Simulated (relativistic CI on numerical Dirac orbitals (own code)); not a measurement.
## Electric-dipole lines of Fl¹⁰⁺

Computed by Dirac-Coulomb-Breit CI, separate exchange-only KLI orbitals for each configuration, a model potential for QED, unscaled Slater integrals (own radial code, finite nucleus).

Configuration list (outside the closed core [Xe] 4f14 5d10 5f14 6s2): 6p6 6d4, 6p6 6d3 7s, 6p6 6d3 6f, 6p6 6d3 7p, 6p6 6d2 7s 7p, 6p5 6d5, 6p6 6d2 6f 7s, 6p6 6d3 6g, 6p6 6d3 8p, 6p5 6d4 7s, 6p6 6d2 7s2, 6p6 6d 6f 7s2, 6p6 6d 7s2 7p, 6p6 6d 6g 7s2, 6p6 6d 7s2 8p, 6p6 6d2 7p2, 6p6 6d 7s 7p2, 6p6 6d 6f 7p2, 6p6 6d 7p3, 6p6 6d 6g 7p2, 6p6 6d 7p2 8p. Double excitations out of closed p, d and f shells are left out; levels of such configurations are missing from the list, as are those of other unlisted configurations, and high levels can miss mixing partners.

| λ vac (nm) | Lower | Upper | A (s⁻¹) | E lower (cm⁻¹) | E upper (cm⁻¹) |
| --- | --- | --- | --- | --- | --- |
| 22.077 | 6p6 6d4 5D_1 [2] | 6p5 6d5 3P°_2 [153] | 1.40e+10 | 34995 | 487948 |
| 22.982 | 6p6 6d4 5D_3 [5] | 6p6 6d3 6f 5H°_4 [155] | 1.32e+10 | 55069 | 490188 |
| 23.023 | 6p6 6d4 3F_4 [4] | 6p6 6d3 6f 5I°_5 [151] | 1.37e+10 | 51053 | 485406 |
| 26.153 | 6p6 6d4 3H_4 [8] | 6p6 6d3 7p 3D°_3 [133] | 1.84e+10 | 85512 | 467872 |
| 26.324 | 6p6 6d4 3H_5 [10] | 6p6 6d3 7p 3G°_4 [140] | 2.31e+10 | 93574 | 473459 |
| 26.523 | 6p6 6d4 3H_6 [12] | 6p6 6d3 7p 3G°_5 [145] | 3.70e+10 | 98041 | 475078 |
| 26.552 | 6p6 6d4 3F_4 [17] | 6p6 6d3 7p 3D°_3 [160] | 2.48e+10 | 121503 | 498122 |
| 26.584 | 6p6 6d4 3H_6 [12] | 6p6 6d3 7p 3H°_6 [143] | 9.26e+09 | 98041 | 474202 |
| 26.740 | 6p6 6d4 3F_4 [4] | 6p6 6d3 7p 3G°_3 [112] | 2.69e+10 | 51053 | 425028 |
| 26.793 | 6p6 6d4 5D_3 [5] | 6p6 6d3 7p 3D°_2 [114] | 2.09e+10 | 55069 | 428307 |
| 26.923 | 6p6 6d4 3G_4 [15] | 6p6 6d3 7p 1G°_4 [144] | 1.70e+10 | 102777 | 474206 |
| 32.069 | 6p6 6d4 5D_3 [5] | 6p6 6d3 7p 3D°_3 [87] | 7.90e+09 | 55069 | 366897 |
| 32.752 | 6p6 6d4 3H_5 [10] | 6p6 6d3 7p 3G°_5 [99] | 6.85e+09 | 93574 | 398894 |
| 32.860 | 6p6 6d4 5D_1 [2] | 6p6 6d3 7p 3D°_2 [79] | 7.21e+09 | 34995 | 339313 |
| 33.187 | 6p6 6d4 3H_4 [8] | 6p6 6d3 7p 5D°_4 [93] | 1.20e+10 | 85512 | 386834 |
| 33.239 | 6p6 6d4 3H_6 [12] | 6p6 6d3 7p 3G°_5 [99] | 9.54e+09 | 98041 | 398894 |
| 33.494 | 6p6 6d4 5D_2 [3] | 6p6 6d3 7p 5P°_1 [82] | 1.23e+10 | 49891 | 348455 |
| 33.613 | 6p6 6d4 3F_4 [4] | 6p6 6d3 7p 3F°_4 [83] | 1.58e+10 | 51053 | 348555 |
| 33.633 | 6p6 6d4 3H_6 [12] | 6p6 6d3 7p 3I°_6 [97] | 8.92e+09 | 98041 | 395366 |
| 33.784 | 6p6 6d4 3P_0 [1] | 6p6 6d3 7p 3D°_1 [65] | 1.35e+10 | 0 | 296000 |
| 33.968 | 6p6 6d4 5D_2 [3] | 6p6 6d3 7p 3F°_3 [81] | 7.62e+09 | 49891 | 344285 |
| 34.015 | 6p6 6d4 5D_2 [7] | 6p6 6d3 7p 5F°_3 [89] | 7.95e+09 | 83806 | 377793 |
| 34.092 | 6p6 6d4 1I_6 [24] | 6p6 6d3 7p 3G°_5 [116] | 1.09e+10 | 143396 | 436722 |
| 34.103 | 6p6 6d4 3F_4 [4] | 6p6 6d3 7p 3F°_3 [81] | 6.65e+09 | 51053 | 344285 |
| 39.457 | 6p6 6d3 7s 5F_3 [36] | 6p6 6d3 7p 5G°_4 [123] | 1.61e+10 | 207146 | 460584 |
| 39.531 | 6p6 6d3 7s 5F_4 [39] | 6p6 6d3 7p 5G°_5 [137] | 1.57e+10 | 218951 | 471918 |
| 39.792 | 6p6 6d3 7s 5F_5 [50] | 6p6 6d3 7p 5G°_6 [178] | 1.07e+10 | 260379 | 511688 |
| 39.898 | 6p6 6d3 7s 3G_5 [40] | 6p6 6d3 7p 3H°_6 [143] | 1.81e+10 | 223566 | 474202 |
| 39.920 | 6p6 6d3 7s 5F_4 [48] | 6p6 6d3 7p 5G°_5 [172] | 1.54e+10 | 258284 | 508786 |
| 40.455 | 6p6 6d3 7s 5F_2 [33] | 6p6 6d3 7p 3G°_3 [112] | 1.36e+10 | 177843 | 425028 |

Terms are leading LS components. Brackets give the number of a level in order of energy, since labels repeat. The list gives strong lines, with weight on those to low levels, without lines whose two gauges differ by over a factor of 2.5, among the lowest 200 of 2562 levels, so that lines to higher ones, which can be the strongest, are missing. Levels whose partners in the same complex of configurations lie outside the list can be far off, and so can their lines. Rates are taken at the computed energies, electric ones in the length gauge.

At this charge energies of transitions that change n are usually good to better than 1 %, and those within a shell (Δn = 0) to a few per cent. Terms inside the open d or f shell come out 10 to 20 % too wide with unscaled integrals. Levels and lines within the n = 5 or 6 shells can be off by up to 10 % or somewhat more, and those that change n by about 2 %, since core polarisation is missing.

LS names give the leading component of a level, which can be under half, so a name can repeat, a term be missing and a line seem to break the LS rules.

Run time: the calculation behind this needed 4.1 s of wall time on one thread of Arm Neoverse V2. The host was shared with other jobs, which can slow a run.
